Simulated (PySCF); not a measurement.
Cu(AsMe3)(SH), C₃H₁₀AsCuS (singlet state).
SMILES: `C[As](C)(C)->[Cu][SH]`

Jobs on this species (16 atoms, 106 electrons) with PySCF (density fitting). Hardware of each: one thread, AMD EPYC (x86_64), on a shared host. Times come from a shared host and carry two figures at best. Peak memory is the resident size of the whole Python process, interpreter and libraries included.

```json
{"level and settings": "PBE0/pcSseg-1 (pcSseg-2 on Cu)", "work": "shieldings, charges and field gradients, density and orbital grids written", "basis functions": "239", "SCF cycles": "?", "wall time": "?", "peak memory": "?"}
{"level and settings": "PBE0-D3(BJ)/def2-SVP, grid level 1", "work": "geometry optimisation from a GFN2-xTB start shaken at random", "basis functions": "173", "SCF cycles": "?", "wall time": "?", "peak memory": "?"}
{"level and settings": "CAM-B3LYP/def2-SVPD", "work": "15 singlets by full TDDFT, 4 Tamm–Dancoff triplets, polarisability, density and orbital grids written", "basis functions": "239", "SCF cycles": "12", "wall time": "3.6 min", "peak memory": "1.4 GiB"}
{"level and settings": "B3LYP/pcSseg-1 (pcSseg-2 on Cu)", "work": "shieldings", "basis functions": "239", "SCF cycles": "14", "wall time": "98 s", "peak memory": "1.4 GiB"}
{"level and settings": "PBE/pcSseg-1 (pcSseg-2 on Cu)", "work": "shieldings", "basis functions": "239", "SCF cycles": "21", "wall time": "3.4 min", "peak memory": "1.3 GiB"}
{"level and settings": "delta-SCF UKS SCAN, pcX-2 on the ionised atom (unc-x2c-TZVPall on a metal), pcseg-1 elsewhere, spin-free X2C", "work": "ΔSCF core ionisation, 4 holes", "basis functions": "232", "SCF cycles": "74", "wall time": "2.1 min", "peak memory": "0.85 GiB"}
```

**Question.** Fill in the missing figures.

**Answer.** 
- PBE0/pcSseg-1 (pcSseg-2 on Cu); shieldings, charges and field gradients, density and orbital grids written: 2.8 min, 1.4 GiB, 14 SCF cycles
- PBE0-D3(BJ)/def2-SVP, grid level 1; geometry optimisation from a GFN2-xTB start shaken at random: 4.2 min, 0.77 GiB, 42 SCF cycles

**Question.** What do all jobs in the table cost together?

**Answer.** About 18 min; the longest takes about 24 % of that, and about 2.6 times as long as the shortest.
